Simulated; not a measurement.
Input:

Input:
```yaml
crystal:
  periodic: [false, false, false]
  atoms:
    - {symbol: Cs, position_ang: [-0.00000000, -0.00000000, -1.77065809]}
    - {symbol: I, position_ang: [0.00000000, 0.00000000, 1.83747538]}
basis:
  gaussian:
    orbitals: def2-TZVPD
hamiltonian:
  xc: {name: B97M-V}
total_charge: -1
magnetization: {spin_polarized: true, initial_magnetization: 1}
output: {forces: true}
```

Task: Which total energy does the run end on?

Result: -317.96788 Eh (B97M-V/def2-TZVPD). The basis has 91 functions.
